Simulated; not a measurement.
Species: Fm13+. Configuration: [Hg] 5f5 6p2 (the NIST ground configuration). Calculated with a radial shooting solver on a logarithmic mesh with Libxc functionals: scalar-relativistic Kohn-Sham, SCAN, spin-polarised, spherical densities, finite nucleus; open shells are filled with parallel spins first (spin-orbit coupling, left out, can overturn this in heavy ions); meta-GGA in the generalised Kohn-Sham scheme; Fermi nuclear charge, rms radius 5.89 fm (estimated from 0.836 A^(1/3) + 0.57 fm).

Radial electron density D(r) = 4 pi r^2 rho(r):

```
   r/bohr * D(r) (the largest magnitude, 199, reaches the edge; | marks zero)
0.0007654 |      *
 0.001021 |         *
 0.001351 |            *
 0.001802 |                 *
 0.002384 |                       *
 0.003179 |                             *
 0.004207 |                                   *
  0.00561 |                                       *
 0.007423 |                                        *
 0.009901 |                                      *
  0.01321 |                                   *
  0.01747 |                                   *
   0.0233 |                                          *
  0.03083 |                                                    *
  0.04113 |                                                      *
  0.05441 |                                              *
  0.07258 |                                            *
  0.09603 |                                                    *
   0.1281 |                                                *
   0.1695 |                                   *
    0.226 |                                      *
   0.2991 |                                    *
   0.3989 |                   *
   0.5278 |             *
   0.7039 |           *
   0.9314 |     *
    1.242 |  *
    1.644 |*
    2.192 *
      2.9 *
```

D(r) has 4 maxima, at r = 0.00719, 0.0374, 0.106, 0.255 bohr, and minima at 0.0150, 0.0659, 0.184 bohr, inside which lie 1.81, 10.70, 30.15 electrons.

Timing: the run behind this needed 0.31 s of wall time on one thread (processor not recorded).
